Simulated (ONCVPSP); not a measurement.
## Scattering properties, ONCV potential for Nd (Z = 60)

```
Element                 : neodymium (Nd)
Generator               : ONCVPSP 4.0.1
Type                    : optimised norm-conserving Vanderbilt (ONCV)
Functional              : PBE
Relativity              : scalar-relativistic
Frozen core             : [Kr] 4d10
Valence charge          : 14
Reference configuration : 4f3.5 5s2 5p6 5d0.5 6s2
Partial waves           : 5s+6s: rc 2.60 bohr, ncon 4, nbas 8, qcut 5.1 1/bohr, 2 projectors; 5p: rc 2.10 bohr, ncon 5, nbas 9, qcut 6.3 1/bohr, 2 projectors, debl 1.9 Ha; 5d: rc 3.10 bohr, ncon 3, nbas 8, qcut 5.1 1/bohr, 1 projector; 4f: rc 0.80 bohr, ncon 4, nbas 9, qcut 15.8 1/bohr, 2 projectors, debl 2.3 Ha
Local potential         : polynomial inside 0.80 bohr (lpopt 2, dvloc0 5 Ha)
Core correction         : polynomial model core, fcfact 0.55
```

The phase is arctan(r·R′/R) of the radial function R(r), unwrapped; energies in Ha, scanned from -3 to 5 Ha. A pole is an energy at which the radial function vanishes at the test radius. The pseudo phase is shifted by a multiple of π to meet the all-electron one at the reference energy, and phase errors are pseudo minus all-electron; the curves can meet again beyond the range given. Levels narrower than the energy grid can be missing from the lists of poles. Where the grid stepped over a known ghost or core level, its pole and its step of π were put in at the level’s energy.

| channel | radius (bohr) | reference energy (Ha) | poles, all-electron | poles, pseudo | unbroken range about the reference energy with phases within 0.05 rad | phase error 1 Ha above the reference energy (rad) |
| --- | --- | --- | --- | --- | --- | --- |
| s | 2.63 | -0.14 | -1.44, 2.24 | -2.37, -1.44, 2.21 | -2.4 to 3.5 | -0.001 |
| p | 2.14 | -0.86 | -0.12 | -0.12, 4.06 | below 3.8 | -0.000 |
| d | 3.15 | -0.09 | 0.24, 2.63 | 0.23, 1.92, 3.53 | below 0.8 | -0.173 |
| f | 0.81 | -0.15 | none | none | the whole range | +0.000 |

Note: ghosts flagged at negative energy: s at -64.5 eV; GHOST(+) flagged for p at 111.3 eV. A true bound ghost makes a file unfit for plane-wave use.

Phases in the s channel:

| E (Ha) | all-electron | pseudo |
| --- | --- | --- |
| -2.98 | 1.347 | 4.489 |
| -2.54 | 1.305 | 4.446 |
| -2.10 | 1.208 | 1.208 |
| -1.66 | -0.429 | -0.428 |
| -1.22 | -1.734 | -1.734 |
| -0.78 | -1.900 | -1.900 |
| -0.34 | -2.156 | -2.156 |
| 0.10 | -3.011 | -3.011 |
| 0.54 | -4.139 | -4.139 |
| 0.98 | -4.465 | -4.466 |
| 1.42 | -4.593 | -4.594 |
| 1.86 | -4.666 | -4.668 |
| 2.30 | -4.719 | -4.723 |
| 2.74 | -4.768 | -4.775 |
| 3.18 | -4.824 | -4.842 |
| 3.62 | -4.909 | -4.970 |
| 4.06 | -5.109 | -5.517 |
| 4.50 | -6.108 | -7.340 |
| 4.94 | -7.391 | -7.659 |

The ONCVPSP run behind this took 7.3 s (wall time) on one thread (processor not recorded).
